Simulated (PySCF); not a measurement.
PySCF was given this input:
```python
from pyscf import gto, scf, dft, solvent

mol = gto.Mole()
mol.atom = '''
    H    -0.000000   -0.000000   -1.770614
    H     0.000000    0.000000    1.770614
'''
mol.basis = '6-31g*'
mol.charge = 0
mol.spin = 2
mol.verbose = 3
mol.build()

mf = dft.UKS(mol)
mf.xc = 'b3lyp'
mf = mf.PCM()
mf.with_solvent.method = 'IEF-PCM'
mf.with_solvent.eps = 35.688
mf.kernel()
```

**Question.** What does this run give for the <S^2>, total energy, nuclear repulsion energy, Mulliken (on the basis functions themselves) charges in atom order, number of basis functions?

**Answer.** 
- <S^2>: 2.000
- total energy: -1.0004 Eh
- nuclear repulsion energy: 0.1494 Eh
- Mulliken (on the basis functions themselves) charges in atom order: H1 0.00, H2 0.00
- number of basis functions: 4

These values belong to the state on which the SCF converged, which isn't shown to be the lowest.
